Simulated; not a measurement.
Computed with an electronic-structure code on PBE0-D4/def2-TZVP structures; ΔE is electronic, products minus reactants. CCSD(T)/CBS adds triple-zeta CCSD(T) − MP2 to the extrapolated MP2 energy (def2 sets, frozen cores). Functionals use def2-TZVPP. For Ge, Se outer-core shells are correlated without core-valence functions, which leaves a few kJ/mol of doubt a bond. Scalar relativity is left out up to krypton. One conformer a species, not always the lowest.

Consider the formal exchange of groups at the Se–Al bond: `[CH3][Al]([OH])[SeH]` + `C[O][GeH2][CH3]` → `C[O][GeH]([CH3])[SeH]` + `[CH3][AlH][OH]`.

Problem. Is it downhill or uphill in electronic energy at CCSD(T)/CBS, and by how much? (An estimate is asked.)

Solution. Computed: Uphill: ΔE = +56.5 kJ/mol.

Problem. What do these levels give: r2SCAN-D4, ωB97M-V, r2SCAN, MP2/def2-QZVPP, SCS-MP2/def2-QZVPP, CCSD/CBS(def2)? (Best estimate.)

Solution. The calculation gave: r2SCAN-D4 56.3, ωB97M-V 53.4, r2SCAN 57.4, MP2/def2-QZVPP 54.6, SCS-MP2/def2-QZVPP 55.4, CCSD/CBS(def2) 58.3 kJ/mol.

Largest T1 diagnostic among the species: 0.011.

In def2-TZVPP, CCSD(T) changes the Hartree–Fock value by −8.0 kJ/mol (the triples alone add −1.8 kJ/mol) and MP2 changes it by −9.0 kJ/mol. The D4 term adds −5.9 kJ/mol with B3LYP and −3.4 kJ/mol with PBE0; it sums over pairs of atoms, weighted by their polarisabilities, and B3LYP, whose exchange is more repulsive, gets the larger term. From PBE to PBE0 (25 % exact exchange), in def2-TZVPP and without D4, ΔE moves by +3.0 kJ/mol.

B3LYP here is the variant with VWN-RPA as its local correlation; programs differ in this.

Wall times of runs on species here (8 to 13 atoms): PBE0-D4/def2-TZVPP single point (4 runs), 1.9 to 15 s each on 2 to 4 threads, plus one NVIDIA H100 GPU for one of the runs; PBE0-D4/def2-TZVP vibrational analysis (3 runs), 90 s to 1.9 min each on 2 to 4 threads. They ran on various AMD EPYC, Arm Neoverse and Intel Xeon processors (where recorded). Some hosts and some GPUs were shared, so the times are rough. The program was a development build.
